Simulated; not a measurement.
Species: Rn V. Configuration: [Hg] 6p(up 1.75, down 0.25) (fractional occupations, a model configuration).

Method: scalar-relativistic Kohn-Sham, r2SCAN, spin-polarised, spherical densities, finite nucleus; meta-GGA in the generalised Kohn-Sham scheme; Fermi nuclear charge, rms radius 5.6915 fm; computed with a radial shooting solver on a logarithmic mesh with Libxc functionals.

Energy parts (eV):
total: -640732.29
kinetic: 734265.05
electron-nucleus: -1603535.49
Hartree: 239930.93
exchange-correlation: -11392.77

Orbitals (lengths in bohr, moments of r in powers of bohr; r(max) is where P^2 peaks; r(90%) holds 90 % of the orbital's charge):
[
 {"orbital": "1s up", "occ.": "1", "eigenvalue (eV)": "-98713.47", "r(90%)": "0.0277", "r(max)": "0.009126", "<r>": "0.01504", "<1/r>": "109.2"},
 {"orbital": "1s down", "occ.": "1", "eigenvalue (eV)": "-98713.40", "r(90%)": "0.0277", "r(max)": "0.009126", "<r>": "0.01504", "<1/r>": "109.2"},
 {"orbital": "2s up", "occ.": "1", "eigenvalue (eV)": "-18044.99", "r(90%)": "0.0985", "r(max)": "0.05340", "<r>": "0.06324", "<1/r>": "25.72"},
 {"orbital": "2s down", "occ.": "1", "eigenvalue (eV)": "-18044.98", "r(90%)": "0.0985", "r(max)": "0.05340", "<r>": "0.06324", "<1/r>": "25.72"},
 {"orbital": "2p up", "occ.": "3", "eigenvalue (eV)": "-15310.19", "r(90%)": "0.0948", "r(max)": "0.04490", "<r>": "0.05800", "<1/r>": "22.18"},
 {"orbital": "2p down", "occ.": "3", "eigenvalue (eV)": "-15310.15", "r(90%)": "0.0948", "r(max)": "0.04490", "<r>": "0.05800", "<1/r>": "22.18"},
 {"orbital": "3s up", "occ.": "1", "eigenvalue (eV)": "-4471.965", "r(90%)": "0.239", "r(max)": "0.1506", "<r>": "0.1630", "<1/r>": "9.532"},
 {"orbital": "3s down", "occ.": "1", "eigenvalue (eV)": "-4471.943", "r(90%)": "0.239", "r(max)": "0.1506", "<r>": "0.1630", "<1/r>": "9.532"},
 {"orbital": "3p up", "occ.": "3", "eigenvalue (eV)": "-3695.549", "r(90%)": "0.248", "r(max)": "0.1518", "<r>": "0.1659", "<1/r>": "8.514"},
 {"orbital": "3p down", "occ.": "3", "eigenvalue (eV)": "-3695.518", "r(90%)": "0.248", "r(max)": "0.1518", "<r>": "0.1659", "<1/r>": "8.514"},
 {"orbital": "3d up", "occ.": "5", "eigenvalue (eV)": "-2948.828", "r(90%)": "0.233", "r(max)": "0.1240", "<r>": "0.1506", "<1/r>": "7.947"},
 {"orbital": "3d down", "occ.": "5", "eigenvalue (eV)": "-2948.795", "r(90%)": "0.233", "r(max)": "0.1240", "<r>": "0.1506", "<1/r>": "7.947"},
 {"orbital": "4s up", "occ.": "1", "eigenvalue (eV)": "-1107.414", "r(90%)": "0.510", "r(max)": "0.3374", "<r>": "0.3565", "<1/r>": "4.122"},
 {"orbital": "4s down", "occ.": "1", "eigenvalue (eV)": "-1107.351", "r(90%)": "0.510", "r(max)": "0.3374", "<r>": "0.3565", "<1/r>": "4.122"},
 {"orbital": "4p up", "occ.": "3", "eigenvalue (eV)": "-852.1734", "r(90%)": "0.551", "r(max)": "0.3574", "<r>": "0.3812", "<1/r>": "3.683"},
 {"orbital": "4p down", "occ.": "3", "eigenvalue (eV)": "-852.1098", "r(90%)": "0.551", "r(max)": "0.3574", "<r>": "0.3812", "<1/r>": "3.683"},
 {"orbital": "4d up", "occ.": "5", "eigenvalue (eV)": "-569.9591", "r(90%)": "0.591", "r(max)": "0.3620", "<r>": "0.3985", "<1/r>": "3.318"},
 {"orbital": "4d down", "occ.": "5", "eigenvalue (eV)": "-569.8860", "r(90%)": "0.591", "r(max)": "0.3621", "<r>": "0.3985", "<1/r>": "3.319"},
 {"orbital": "4f up", "occ.": "7", "eigenvalue (eV)": "-262.9346", "r(90%)": "0.638", "r(max)": "0.3215", "<r>": "0.4072", "<1/r>": "2.950"},
 {"orbital": "4f down", "occ.": "7", "eigenvalue (eV)": "-262.8520", "r(90%)": "0.638", "r(max)": "0.3215", "<r>": "0.4071", "<1/r>": "2.950"},
 {"orbital": "5s up", "occ.": "1", "eigenvalue (eV)": "-248.7805", "r(90%)": "1.09", "r(max)": "0.7206", "<r>": "0.7706", "<1/r>": "1.783"},
 {"orbital": "5s down", "occ.": "1", "eigenvalue (eV)": "-248.5894", "r(90%)": "1.09", "r(max)": "0.7208", "<r>": "0.7710", "<1/r>": "1.782"},
 {"orbital": "5p up", "occ.": "3", "eigenvalue (eV)": "-174.2862", "r(90%)": "1.25", "r(max)": "0.8003", "<r>": "0.8705", "<1/r>": "1.541"},
 {"orbital": "5p down", "occ.": "3", "eigenvalue (eV)": "-174.1576", "r(90%)": "1.25", "r(max)": "0.8007", "<r>": "0.8705", "<1/r>": "1.541"},
 {"orbital": "5d up", "occ.": "5", "eigenvalue (eV)": "-90.6506", "r(90%)": "1.57", "r(max)": "0.9320", "<r>": "1.067", "<1/r>": "1.230"},
 {"orbital": "5d down", "occ.": "5", "eigenvalue (eV)": "-90.3991", "r(90%)": "1.56", "r(max)": "0.9318", "<r>": "1.062", "<1/r>": "1.234"},
 {"orbital": "6s up", "occ.": "1", "eigenvalue (eV)": "-63.2274", "r(90%)": "2.49", "r(max)": "1.614", "<r>": "1.759", "<1/r>": "0.7377"},
 {"orbital": "6s down", "occ.": "1", "eigenvalue (eV)": "-61.2919", "r(90%)": "2.46", "r(max)": "1.598", "<r>": "1.737", "<1/r>": "0.7509"},
 {"orbital": "6p up", "occ.": "1.75", "eigenvalue (eV)": "-45.7013", "r(90%)": "2.95", "r(max)": "1.906", "<r>": "2.080", "<1/r>": "0.6138"},
 {"orbital": "6p down", "occ.": "0.25", "eigenvalue (eV)": "-43.4237", "r(90%)": "2.96", "r(max)": "1.897", "<r>": "2.080", "<1/r>": "0.6165"}
]

The highest occupied level is 6p down at -43.424 eV. The density falls to 0.001 e/bohr^3 at r = 3.54 bohr. Spin moment in Bohr magnetons: 1.5. The spin density at the nucleus is -27.85 e/bohr^3 (1s -1.79, 2s 0.80, 3s 1.14, 4s 1.06, 5s 4.45, 6s -33.52).

The run behind this needed 0.26 s of wall time on one thread (processor not recorded).
